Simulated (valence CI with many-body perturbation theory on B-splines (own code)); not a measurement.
**Og³⁵⁺: E2, M1 decay**

Level of theory: valence CI with perturbative core correlation (CI+MBPT): five valence electrons over a frozen Dirac-Fock core [Xe] 4f14 5d10, radial functions for each j: 7 s, 7 p, 7 d, 7 f, 4 g, 2 h, with the one-electron correlation potential Σ1 (screened to all orders), the two-electron term Σ2, the three-electron term Σ3, Breit, model QED; selected single and double excitations, second order for the rest, scaled by the run's own slope (own B-spline code, finite nucleus).

The last digits are not significant, and no measured levels were compared; by estimate large intervals hold to a few tenths of a per cent, small ones and those within an open d or f shell to about a per cent. Among the levels kept, up to 770 cm⁻¹ of a level comes from second order outside the variational space, and about a tenth of that is noise between levels of different J, which matters for small intervals. The start configuration was taken from a lighter ion of the sequence.

Lines 51 to 100 of 120 in falling wavelength, among levels below 372330 cm⁻¹, chosen from the decays that carry over 1 % of a level's rate. Wavelengths and rates use the calculated energies. Electric multipoles are in the length gauge, E1 and E2 with the static RPA response of the core. Weak lines are less certain than strong ones. Lines between different terms over intervals too small for the method are left out, as are lines whose strength nearly cancels.

Levels are named by their leading jj configuration (3d3/2^4 stands for four electrons in 3d with j = 3/2), which in mixed levels can hold well under half, so a name can repeat and another be missing. Letters in brackets count levels of one name in rising energy.

```
λ vac (Å)                         Upper                       Lower  Type   A (s⁻¹)  Branch %
     1302  (5f5/2^3 5f7/2^2) J=13/2 [a]      (5f5/2^4 5f7/2) J=13/2    M1  1.04e+04      62.1
     1274   (5f5/2^3 5f7/2^2) J=5/2 [b]   (5f5/2^4 5f7/2) J=7/2 [b]    M1  3.02e+03      10.6
     1244  (5f5/2^3 5f7/2^2) J=13/2 [a]  (5f5/2^4 5f7/2) J=11/2 [a]    M1  6.01e+03      35.9
     1232     (5f5/2^4 5f7/2) J=7/2 [a]             (5f5/2^5) J=5/2    M1  2.08e+04     100.0
     1231  (5f5/2^3 5f7/2^2) J=11/2 [b]   (5f5/2^4 5f7/2) J=9/2 [b]    M1  9.59e+02      12.3
     1226   (5f5/2^3 5f7/2^2) J=7/2 [b]   (5f5/2^4 5f7/2) J=7/2 [b]    M1  2.40e+03      14.4
     1213  (5f5/2^3 5f7/2^2) J=11/2 [a]   (5f5/2^4 5f7/2) J=9/2 [a]    M1  1.23e+04      61.4
     1209   (5f5/2^3 5f7/2^2) J=5/2 [c]   (5f5/2^4 5f7/2) J=5/2 [b]    M1  1.40e+03       7.4
     1207     (5f5/2^4 5f7/2) J=7/2 [c]   (5f5/2^4 5f7/2) J=9/2 [a]    M1  2.95e+02      11.1
     1204   (5f5/2^3 5f7/2^2) J=9/2 [b]   (5f5/2^4 5f7/2) J=7/2 [b]    M1  4.95e+03      26.0
     1198  (5f5/2^3 5f7/2^2) J=15/2 [a]      (5f5/2^4 5f7/2) J=15/2    M1  1.62e+04      88.3
     1159  (5f5/2^3 5f7/2^2) J=11/2 [c]   (5f5/2^4 5f7/2) J=9/2 [b]    M1  4.07e+03      26.0
     1153     (5f5/2^4 5f7/2) J=5/2 [a]             (5f5/2^5) J=5/2    M1  1.77e+04     100.0
     1128   (5f5/2^3 5f7/2^2) J=9/2 [c]   (5f5/2^4 5f7/2) J=7/2 [b]    M1  6.12e+03      47.6
     1126   (5f5/2^3 5f7/2^2) J=3/2 [a]       (5f5/2^4 5f7/2) J=1/2    M1  1.62e+04      56.4
     1114  (5f5/2^3 5f7/2 6s) J=9/2 [a]          (5f5/2^4 6s) J=7/2    M1  1.80e+04      28.2
     1106     (5f5/2^4 5f7/2) J=3/2 [a]             (5f5/2^5) J=5/2    M1  1.07e+04     100.0
     1100   (5f5/2^3 5f7/2^2) J=1/2 [a]       (5f5/2^4 5f7/2) J=1/2    M1  4.36e+03      15.0
     1096   (5f5/2^3 5f7/2^2) J=5/2 [a]   (5f5/2^4 5f7/2) J=3/2 [a]    M1  1.18e+04      26.9
     1091  (5f5/2^3 5f7/2^2) J=17/2 [a]      (5f5/2^4 5f7/2) J=15/2    M1  1.39e+04     100.0
     1073  (5f5/2^3 5f7/2^2) J=15/2 [b]      (5f5/2^4 5f7/2) J=13/2    M1  9.47e+03      99.4
     1054   (5f5/2^3 5f7/2^2) J=5/2 [a]   (5f5/2^4 5f7/2) J=5/2 [a]    M1  1.75e+04      39.9
     1042   (5f5/2^3 5f7/2^2) J=7/2 [b]   (5f5/2^4 5f7/2) J=9/2 [a]    M1  1.12e+04      67.4
     1034   (5f5/2^3 5f7/2^2) J=9/2 [a]   (5f5/2^4 5f7/2) J=7/2 [a]    M1  3.64e+04      91.3
     1032  (5f5/2^3 5f7/2^2) J=11/2 [b]      (5f5/2^4 5f7/2) J=13/2    M1  1.08e+03      13.8
     1031   (5f5/2^3 5f7/2^2) J=9/2 [c]  (5f5/2^4 5f7/2) J=11/2 [a]    M1  2.49e+03      19.4
     1029   (5f5/2^3 5f7/2^2) J=3/2 [a]   (5f5/2^4 5f7/2) J=3/2 [a]    M1  9.47e+03      33.1
     1026   (5f5/2^3 5f7/2^2) J=9/2 [b]   (5f5/2^4 5f7/2) J=9/2 [a]    M1  4.37e+03      22.9
     1021  (5f5/2^3 5f7/2^2) J=13/2 [b]      (5f5/2^4 5f7/2) J=13/2    M1  1.90e+03      19.3
     1017   (5f5/2^3 5f7/2^2) J=9/2 [d]   (5f5/2^4 5f7/2) J=7/2 [b]    M1  1.50e+03       5.3
     1013         (5f5/2^4 5f7/2) J=1/2             (5f5/2^5) J=5/2    E2  6.96e+00      19.9
     1009  (5f5/2^3 5f7/2^2) J=17/2 [b]      (5f5/2^4 5f7/2) J=13/2    E2  3.34e-01       4.9
     1007   (5f5/2^3 5f7/2^2) J=1/2 [a]   (5f5/2^4 5f7/2) J=3/2 [a]    M1  2.45e+04      83.9
     1002   (5f5/2^3 5f7/2^2) J=5/2 [c]   (5f5/2^4 5f7/2) J=7/2 [b]    M1  2.25e+03      11.9
    995.9   (5f5/2^3 5f7/2^2) J=5/2 [a]   (5f5/2^4 5f7/2) J=7/2 [a]    M1  1.38e+04      31.6
    995.8  (5f5/2^3 5f7/2^2) J=11/2 [b]  (5f5/2^4 5f7/2) J=11/2 [a]    M1  4.09e+03      52.6
    994.9  (5f5/2^3 5f7/2^2) J=13/2 [c]      (5f5/2^4 5f7/2) J=13/2    M1  2.46e+02       3.5
    991.2   (5f5/2^3 5f7/2^2) J=3/2 [a]   (5f5/2^4 5f7/2) J=5/2 [a]    M1  2.28e+03       8.0
    990.5   (5f5/2^3 5f7/2^2) J=7/2 [a]   (5f5/2^4 5f7/2) J=5/2 [a]    M1  2.08e+04      65.9
    985.3  (5f5/2^3 5f7/2^2) J=13/2 [b]  (5f5/2^4 5f7/2) J=11/2 [a]    M1  9.98e+02      10.1
    977.8     (5f5/2^4 5f7/2) J=7/2 [c]   (5f5/2^4 5f7/2) J=5/2 [a]    M1  3.50e+02      13.2
    970.7   (5f5/2^3 5f7/2^2) J=9/2 [c]   (5f5/2^4 5f7/2) J=9/2 [a]    M1  1.01e+03       7.9
    960.9  (5f5/2^3 5f7/2^2) J=13/2 [c]  (5f5/2^4 5f7/2) J=11/2 [a]    M1  5.29e+03      75.1
    947.9  (5f5/2^3 5f7/2^2) J=11/2 [c]  (5f5/2^4 5f7/2) J=11/2 [a]    M1  1.57e+03      10.0
    942.3     (5f5/2^4 5f7/2) J=9/2 [a]             (5f5/2^5) J=5/2    E2  3.92e+00       1.1
    939.2   (5f5/2^3 5f7/2^2) J=7/2 [a]   (5f5/2^4 5f7/2) J=7/2 [a]    M1  7.21e+03      22.8
    939.1  (5f5/2^3 5f7/2^2) J=11/2 [b]   (5f5/2^4 5f7/2) J=9/2 [a]    M1  9.26e+02      11.9
    938.1   (5f5/2^3 5f7/2^2) J=9/2 [d]  (5f5/2^4 5f7/2) J=11/2 [a]    M1  7.66e+03      27.2
    935.0      (5f5/2^3 5f7/2^2) J=19/2      (5f5/2^4 5f7/2) J=15/2    E2  1.54e+00       3.0
    927.8     (5f5/2^4 5f7/2) J=7/2 [c]   (5f5/2^4 5f7/2) J=7/2 [a]    M1  8.14e+01       3.1
```

The run behind this took 21 min (wall time) on one thread of Intel Xeon at 2.3 GHz. The host was shared with other jobs.
